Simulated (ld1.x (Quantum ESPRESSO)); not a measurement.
Pseudopotential generation for strontium: RRKJ, PBE, scalar-relativistic.

- Element: strontium (Sr)
- Generator: ld1.x (Quantum ESPRESSO) 7.5
- Type: norm-conserving RRKJ (Kleinman–Bylander form)
- Functional: PBE
- Relativity: scalar-relativistic
- Frozen core: [Ar] 3d10
- Valence charge: 10
- Reference configuration: 4s2 4p6 4d1 5s1 5p0
- Partial waves: 4p (bound): rc 1.75 bohr; 4d (bound): rc 2.90 bohr; 4s (bound): rc 1.90 bohr
- Local potential: the s channel
- Core correction: Bessel-smoothed model core inside 1.25 bohr
- rho0: 0.005

Occupied shells without a wave of their own: 5s. They enter only through the test configuration that unscreens the potential, and ld1.x also counts them in the model core charge.

All-electron outer shells of the reference configuration (PBE, scalar-relativistic, ld1.x):

```tsv
shell	level (eV)	outermost node (bohr)	outermost maximum (bohr)
3p	-255.17	0.19	0.43
3d	-127.02	–	0.38
4s	-39.92	0.59	1.19
4p	-21.93	0.61	1.33
5s	-3.29	1.66	3.76
5p	-1.22	1.98	5.14
4d	-0.91	0.65	2.23
```

Task: Estimate the cutoffs (Ry, on a coarse ladder) from which the occupation-weighted sum of valence levels, in a spherical-Bessel basis at the reference potential, stays within 10 and 1 mRy of its value at 400 Ry.

Result: 45 Ry and 70 Ry.

Task: Does the potential have ghost states?

Result: No extra level below or beside the all-electron valence levels (p, d, s, f tested).

Task: Tests: 4s2 4p6 4d0 5s2 5p0; 4s2 4p6 4d0 5s1 5p0; 4s2 4p6 4d0 5s0 5p0; 4s2 4p6 4d0 5s1.5 5p0; 4s2 4p6 4d0 5s1 5p1; 4s1 4p6 4d0 5s2 5p0; 4s2 4p6 4d0 5s0 5p1. Which has the largest error in its energy relative to the reference configuration, and how large is it?

Result: 4s2 4p6 4d0 5s0 5p0, with -786 meV (all-electron minus pseudo) on +14.57 eV.

ld1.x takes every shell without a wave as core, so the model core holds the 5s electrons as well and exchange and correlation see them twice. This cancels in the reference configuration, but the file is broken for other ones, and its errors say nothing about a proper core correction.

Run time: the run behind this took 1.8 s (wall time) on one thread (processor not recorded).
